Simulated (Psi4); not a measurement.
H4As2F4Ga2, charge -1, doublet, geometry from GFN2-xTB of the parent state (such geometries of metal compounds can be far from the true shape) (a state made from the parent by changing its charge; the spin is typed, not shown lowest) (a gas-phase anion, which may not be bound at this level); CAM-B3LYP/STO-3G (Psi4).

Psi4 was given this input:
```
memory 2 GB

molecule {
-1 2
  Ga    1.26531324    1.17305256    0.54146804
  Ga   -0.96081441   -1.08955435   -0.41090801
  As    0.32204040    3.33058346    0.07443057
  H    -0.22281434    3.36374378    1.48172250
  H    -0.90975277    2.61474262   -0.38571392
  F     2.73892581    0.41405079    1.17682113
  F     0.72150626   -0.11475080   -1.06864127
  As   -0.84601771   -3.47434229   -0.41827585
  H    -1.55210633   -3.47678547    0.91491276
  H     0.47260851   -3.35986031    0.28907711
  F    -0.19809595   -0.14818381    1.27370445
  F    -2.14413035    0.18374569   -0.82638047
}

set basis sto-3g
set reference uks

energy('cam-b3lyp')
print_variables()
```

Output, abridged:

```
   => Loading Basis Set <=

    Name: STO-3G
    Role: ORBITAL
    Keyword: BASIS

         ---------------------------------------------------------
                                   SCF
               by Justin Turney, Rob Parrish, Andy Simmonett
                          and Daniel G. A. Smith
                              UKS Reference
         ---------------------------------------------------------

  ==> Geometry <==

    Molecular point group: c1
    Full point group: C1

    Geometry (in Angstrom), charge = -1, multiplicity = 2:

       Center              X                  Y                   Z               Mass
    ------------   -----------------  -----------------  -----------------  -----------------
         GA           1.263286447728     1.171743171003     0.552049019396    68.925573500000
         GA          -0.962841202272    -1.090863738997    -0.400327030604    68.925573500000
         AS           0.320013607728     3.329274071003     0.085011549396    74.921594570000
         H           -0.224841132272     3.362434391003     1.492303479396     1.007825032230
         H           -0.911779562272     2.613433231003    -0.375132940604     1.007825032230
         F            2.736899017728     0.412741401003     1.187402109396    18.998403162730
         F            0.719479467728    -0.116060188997    -1.058060290604    18.998403162730
         AS          -0.848044502272    -3.475651678997    -0.407694870604    74.921594570000
         H           -1.554133122272    -3.478094858997     0.925493739396     1.007825032230
         H            0.470581717728    -3.361169698997     0.299658089396     1.007825032230
         F           -0.200122742272    -0.149493198997     1.284285429396    18.998403162730
         F           -2.146157142272     0.182436301003    -0.815799490604    18.998403162730

  Running in c1 symmetry.

  Rotational constants: A =      0.03817  B =      0.00766  C =      0.00671 [cm^-1]
  Rotational constants: A =   1144.17007  B =    229.55250  C =    201.06628 [MHz]
  Nuclear repulsion = 1945.335162962660661

  Charge       = -1
  Multiplicity = 2
  Electrons    = 169
  Nalpha       = 85
  Nbeta        = 84

  ==> Algorithm <==

  SCF Algorithm Type is DF.
  DIIS enabled.
  MOM disabled.
  Fractional occupation disabled.
  Guess Type is SAD.
  Energy threshold   = 1.00e-06
  Density threshold  = 1.00e-06
  Integral threshold = 1.00e-12

  ==> Primary Basis <==

  Basis Set: STO-3G
    Blend: STO-3G
    Number of shells: 48
    Number of basis functions: 96
    Number of Cartesian functions: 100
    Spherical Harmonics?: true
    Max angular momentum: 2

  ==> DFT Potential <==

   => LibXC <=

    Version 7.1.2
    S. Lehtola, C. Steigemann, M. J. T. Oliveira, and M. A. L. Marques,  SoftwareX 7, 1–5 (2018) (10.1016/j.softx.2017.11.002)

   => Composite Functional: CAM-B3LYP <=

    CAM-B3LYP Hyb-GGA Exchange-Correlation Functional

    T. Yanai, D. P. Tew, and N. C. Handy,  Chem. Phys. Lett. 393, 51 (2004) (10.1016/j.cplett.2004.06.011)

    Deriv               =              1
    GGA                 =           TRUE
    Meta                =          FALSE

    Exchange Hybrid     =           TRUE
    MP2 Hybrid          =          FALSE

   => Exchange Functionals <=

    0.3500         Becke 88 [omega = 0.3300]
    0.4600   Short-range recipe for B88 functional - erf [omega = 0.3300]

   => Exact (HF) Exchange <=

    0.4600            HF,LR [omega = 0.3300]
    0.1900               HF

   => Correlation Functionals <=

    0.1900   Vosko, Wilk & Nusair (VWN5)
    0.8100   Lee, Yang & Parr

   => LibXC Density Thresholds  <==

    XC_HYB_GGA_XC_CAM_B3LYP:  1.00E-14

   => Molecular Quadrature <=

    Radial Scheme          =       TREUTLER
    Pruning Scheme         =           NONE
    Nuclear Scheme         =       TREUTLER

    Blocking Scheme        =         OCTREE
    BS radius alpha        =              1
    Pruning alpha          =              1
    Radial Points          =             75
    Spherical Points       =            302
    Total Points           =         252045
    Total Blocks           =           1902
    Max Points             =            256
    Max Functions          =             67
    Weights Tolerance      =       1.00E-15

   => Loading Basis Set <=

    Name: (STO-3G AUX)
    Role: JKFIT
    Keyword: DF_BASIS_SCF

  ==> Integral Setup <==

  SCF_SUBTYPE=INCORE selected. In-core MEM_DF algorithm will be used.
  Using in-core AOs.

  ==> MemDFJK: Density-Fitted J/K Matrices <==

    J tasked:                   Yes
    K tasked:                   Yes
    wK tasked:                  Yes
    Omega:                3.300E-01
    Algorithm:                 Core
    Schwarz Cutoff:           1E-12
    Mask sparsity (%):      27.4306
    Fitting Condition:        1E-10

   => Auxiliary Basis Set <=

  Basis Set: (STO-3G AUX)
    Blend: DEF2-UNIVERSAL-JKFIT
    Number of shells: 364
    Number of basis functions: 1444
    Number of Cartesian functions: 1936
    Spherical Harmonics?: true
    Max angular momentum: 5

  Minimum eigenvalue in the overlap matrix is 2.5598514452E-01.
  Reciprocal condition number of the overlap matrix is 1.2435576728E-01.
    Using symmetric orthogonalization.

  ==> Pre-Iterations <==

  SCF Guess: Superposition of Atomic Densities via on-the-fly atomic UHF (no occupation information).

   -------------------------
    Irrep   Nso     Nmo
   -------------------------
     A         96      96
   -------------------------
    Total      96      96
   -------------------------

  ==> Iterations <==

                           Total Energy        Delta E     RMS |[F,P]|

   @DF-UKS iter SAD: -8612.83331608306798   -8.61283e+03   0.00000e+00
   @DF-UKS iter   1: -8620.03967295010443   -7.20636e+00   1.40530e-02 ADIIS/DIIS
   @DF-UKS iter   2: -8536.70546323799135    8.33342e+01   5.08243e-02 ADIIS/DIIS
[...]
   @DF-UKS iter  42: -8621.66702771548989   -2.96308e-05   5.39158e-05 DIIS
   @DF-UKS iter  43: -8621.66718276869688   -1.55053e-04   2.49114e-05 DIIS
   @DF-UKS iter  44: -8621.66721072935070   -2.79607e-05   2.25925e-05 DIIS
   @DF-UKS iter  45: -8621.66709152305339    1.19206e-04   3.22041e-05 DIIS
   @DF-UKS iter  46: -8621.66703106048408    6.04626e-05   4.21069e-05 DIIS
   @DF-UKS iter  47: -8621.66704945730817   -1.83968e-05   4.55186e-05 DIIS
   @DF-UKS iter  48: -8621.66706097188944   -1.15146e-05   4.52970e-05 DIIS
   @DF-UKS iter  49: -8621.66701861364527    4.23582e-05   5.37396e-05 DIIS
   @DF-UKS iter  50: -8621.66698742693370    3.11867e-05   5.75766e-05 DIIS
   @DF-UKS iter  51: -8621.66704337768897   -5.59508e-05   5.26010e-05 DIIS
   @DF-UKS iter  52: -8621.66719748236574   -1.54105e-04   2.72012e-05 DIIS
   @DF-UKS iter  53: -8621.66720407214234   -6.58978e-06   2.96347e-05 DIIS
   @DF-UKS iter  54: -8621.66724226006590   -3.81879e-05   3.24664e-05 DIIS
   @DF-UKS iter  55: -8621.66724863326272   -6.37320e-06   3.22285e-05 DIIS
   @DF-UKS iter  56: -8621.66727428163176   -2.56484e-05   3.99901e-05 DIIS
   @DF-UKS iter  57: -8621.66725388431223    2.03973e-05   3.82718e-05 DIIS
   @DF-UKS iter  58: -8621.66727191002610   -1.80257e-05   3.83636e-05 DIIS
   @DF-UKS iter  59: -8621.66727003490269    1.87512e-06   3.44750e-05 DIIS
   @DF-UKS iter  60: -8621.66727092304245   -8.88140e-07   3.51447e-05 DIIS
   @DF-UKS iter  61: -8621.66726786580330    3.05724e-06   3.16159e-05 DIIS
   @DF-UKS iter  62: -8621.66721645185498    5.14139e-05   3.07615e-05 DIIS
   @DF-UKS iter  63: -8621.66718369342379    3.27584e-05   4.90387e-05 DIIS
   @DF-UKS iter  64: -8621.66726726454544   -8.35711e-05   5.00003e-05 DIIS
   @DF-UKS iter  65: -8621.66731618505037   -4.89205e-05   7.39777e-05 DIIS
   @DF-UKS iter  66: -8621.66723301542152    8.31696e-05   6.80267e-05 DIIS
   @DF-UKS iter  67: -8621.66713794599127    9.50694e-05   8.14127e-05 DIIS
   @DF-UKS iter  68: -8621.66709795602037    3.99900e-05   8.04449e-05 DIIS
   @DF-UKS iter  69: -8621.66716753381661   -6.95778e-05   8.22095e-05 DIIS
   @DF-UKS iter  70: -8621.66720234082823   -3.48070e-05   8.89248e-05 DIIS
   @DF-UKS iter  71: -8621.66739305280680   -1.90712e-04   1.97202e-04 ADIIS/DIIS
   @DF-UKS iter  72: -8621.66731366258500    7.93902e-05   2.38797e-04 ADIIS/DIIS
   @DF-UKS iter  73: -8621.66758128567199   -2.67623e-04   2.76584e-04 ADIIS/DIIS
   @DF-UKS iter  74: -8621.66741511562577    1.66170e-04   1.44906e-04 ADIIS/DIIS
   @DF-UKS iter  75: -8621.66712538078900    2.89735e-04   5.55441e-05 DIIS
   @DF-UKS iter  76: -8621.66715117783679   -2.57970e-05   4.99153e-05 DIIS
   @DF-UKS iter  77: -8621.66718713211958   -3.59543e-05   4.12045e-05 DIIS
   @DF-UKS iter  78: -8621.66719341152748   -6.27941e-06   4.65009e-05 DIIS
   @DF-UKS iter  79: -8621.66714720294476    4.62086e-05   3.43023e-05 DIIS
   @DF-UKS iter  80: -8621.66716760006966   -2.03971e-05   3.75898e-05 DIIS
   @DF-UKS iter  81: -8621.66712779244699    3.98076e-05   4.16398e-05 DIIS
   @DF-UKS iter  82: -8621.66719072241358   -6.29300e-05   3.75299e-05 DIIS
   @DF-UKS iter  83: -8621.66735516505832   -1.64443e-04   7.54524e-05 DIIS
   @DF-UKS iter  84: -8621.66729383005440    6.13350e-05   6.37066e-05 DIIS
   @DF-UKS iter  85: -8621.66730180584091   -7.97579e-06   9.98438e-05 DIIS
   @DF-UKS iter  86: -8621.66710106046230    2.00745e-04   5.96937e-05 DIIS
   @DF-UKS iter  87: -8621.66714091271024   -3.98522e-05   5.83587e-05 DIIS
   @DF-UKS iter  88: -8621.66734570360859   -2.04791e-04   7.81589e-05 DIIS
   @DF-UKS iter  89: -8621.66713159550272    2.14108e-04   5.67126e-05 DIIS
   @DF-UKS iter  90: -8621.66644335845922    6.88237e-04   1.66623e-04 ADIIS/DIIS
   @DF-UKS iter  91: -8621.66711339534777   -6.70037e-04   7.44979e-05 DIIS
   @DF-UKS iter  92: -8621.66716302622444   -4.96309e-05   6.53189e-05 DIIS
   @DF-UKS iter  93: -8621.66709228275249    7.07435e-05   8.86229e-05 DIIS
   @DF-UKS iter  94: -8621.66717716582571   -8.48831e-05   8.85420e-05 DIIS
   @DF-UKS iter  95: -8621.66707626790776    1.00898e-04   8.51509e-05 DIIS
   @DF-UKS iter  96: -8621.66712157464826   -4.53067e-05   1.00637e-04 ADIIS/DIIS
   @DF-UKS iter  97: -8621.66685933472945    2.62240e-04   8.25469e-05 DIIS
   @DF-UKS iter  98: -8621.66672538788043    1.33947e-04   1.05303e-04 ADIIS/DIIS
   @DF-UKS iter  99: -8621.66722745949301   -5.02072e-04   6.04488e-05 DIIS
   @DF-UKS iter 100: -8621.66726824520811   -4.07857e-05   6.81427e-05 DIIS

PsiException: Could not converge SCF iterations in 100 iterations.

  Failed to converge.

Traceback (most recent call last):
  File "psi4", line 375, in <module>
  File "<string>", line 33, in <module>
  File "site-packages/psi4/driver/driver.py", line 533, in energy
  File "site-packages/psi4/driver/procrouting/proc.py", line 2760, in run_scf
  File "site-packages/psi4/driver/procrouting/proc.py", line 2047, in scf_helper
  File "site-packages/psi4/driver/procrouting/scf_proc/scf_iterator.py", line 93, in scf_compute_energy
  File "site-packages/psi4/driver/procrouting/scf_proc/scf_iterator.py", line 86, in scf_compute_energy
  File "site-packages/psi4/driver/procrouting/scf_proc/scf_iterator.py", line 609, in scf_iterate

psi4.driver.p4util.exceptions.SCFConvergenceError: Could not converge SCF iterations in 100 iterations.

Printing out the relevant lines from the Psithon --> Python processed input file:
      F    -2.14413035    0.18374569   -0.82638047
    """)
    core.IO.set_default_namespace("")
    core.set_global_option("BASIS", "sto-3g")
    core.set_global_option("REFERENCE", "uks")
--> energy('cam-b3lyp')
    print_variables()

!-------------------------------------------------------!
!                                                       !
!  Could not converge SCF iterations in 100 iterations. !
!                                                       !
!-------------------------------------------------------!
```

Convergence was not reached.
